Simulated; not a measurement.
Trend from Li to Fr: ionisation energy by Delta-SCF between NIST ground configurations, and size. All-electron calculation, scalar-relativistic Kohn-Sham, BLYP, spin-polarised, spherical densities, finite nucleus; open shells are filled with parallel spins first (spin-orbit coupling, left out, can overturn this in heavy ions); Fermi nuclear charge, rms radius of each element as measured or else 0.836 A^(1/3) + 0.57 fm. Program: a radial shooting solver on a logarithmic mesh with Libxc functionals.

| species | configuration | IE (eV) | NIST (eV) | kind | -e(HOMO) (eV) | outermost | <r> outermost (bohr) |
|---|---|---|---|---|---|---|---|
| Li | [He] 2s1 | 5.531 | 5.392 | exp. | 3.031 (2s) | 2s | 3.77 |
| K | [Ar] 4s1 | 4.457 | 4.341 | exp. | 2.414 (4s) | 4s | 4.86 |
| Rb | [Kr] 5s1 | 4.279 | 4.177 | exp. | 2.319 (5s) | 5s | 5.10 |
| Cs | [Xe] 6s1 | 3.955 | 3.894 | exp. | 2.150 (6s) | 6s | 5.56 |
| Fr | [Rn] 7s1 | 4.120 | 4.073 | exp. | 2.244 (7s) | 7s | 5.42 |

Reference values: NIST Atomic Spectra Database (exp. = measured, semi-emp. = semi-empirical, theory = theoretical value adopted there).

Time and hardware: 10 timed runs behind this needed 0.07 to 0.31 s of wall time each (median 0.18 s), on one thread (processor not recorded).
